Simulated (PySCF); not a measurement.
BH2Cl, SMILES BCl.

Geometry optimised at B3LYP-D3(BJ)/def2-TZVP.

Calculation: PySCF with HF/def2-TZVPD.

The molecule is in vacuum.

The total energy is -485.39052 hartree. The point group is C2v and the highest occupied level is -11.99 eV. The lowest empty level comes out as 1.31 eV, the orbital gap comes out as 13.30 eV and the dipole moment is 0.96 D. The quadrupole, principal values (traceless, Buckingham form, about the centre of nuclear charge) comes out as -1.54, 0.48, 1.06 D·Å. The mean static polarisability comes out as 28.0 bohr³ (4.16 Å³). The polarisability, principal values is 23.2, 26.5, 34.4 bohr³.
